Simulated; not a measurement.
Results of a calculation; reference values are marked as such.
All-electron atom: the arsenic ion As+ in [Ar] 3d10 4s2 4p2.

Code: a radial shooting solver on a logarithmic mesh with Libxc functionals. Model: Dirac Kohn-Sham, PBE, spin-unpolarised, spherical densities, finite nucleus; open shells fill j = l - 1/2 first; Fermi nuclear charge, rms radius 4.0968 fm.

Energy parts (eV):
part                       energy
total                  -61513.869
kinetic                 62902.263
electron-nucleus      -148187.967
Hartree                 26042.431
exchange-correlation    -2270.596

Orbitals (lengths in bohr, moments of r in powers of bohr):
orbital  occ.  eigenvalue (eV)     <r^2>  small-component weight
1s1/2       2        -11725.33  0.002786                1.43e-02
2s1/2       2        -1495.720   0.04842                2.78e-03
2p1/2       2        -1337.336   0.03746                2.77e-03
2p3/2       4        -1300.772   0.03893                2.72e-03
3s1/2       2        -199.8243    0.4124                6.49e-04
3p1/2       2        -146.6134    0.4374                5.98e-04
3p3/2       4        -141.5902    0.4526                5.82e-04
3d3/2       4         -50.6440    0.5753                4.56e-04
3d5/2       6         -49.9147    0.5834                4.51e-04
4s1/2       2         -23.2446     4.031                8.54e-05
4p1/2       2         -13.4774     6.097                5.76e-05
4p3/2       0         -13.1446     6.299                5.59e-05

The highest occupied level is 4p1/2 at -13.477 eV. For comparison, the ionisation energy in NIST's Atomic Spectra Database is 18.589 eV (measured). In exact Kohn-Sham theory the highest level is minus the ionisation energy, but local and semilocal functionals leave it too shallow, through self-interaction and a potential that decays too fast; potentials with the right tail come closer. The density falls to 0.001 e/bohr^3 at r = 3.94 bohr. The electron density at the nucleus is 3.557e+04 e/bohr^3.

Beside tabulated values, note that spin-unpolarised runs miss the spin-polarisation part of the exchange energy of open shells.

Timing: the calculation behind this took 0.16 s (wall time) on one thread of Arm Neoverse N1. The host was shared with other jobs.
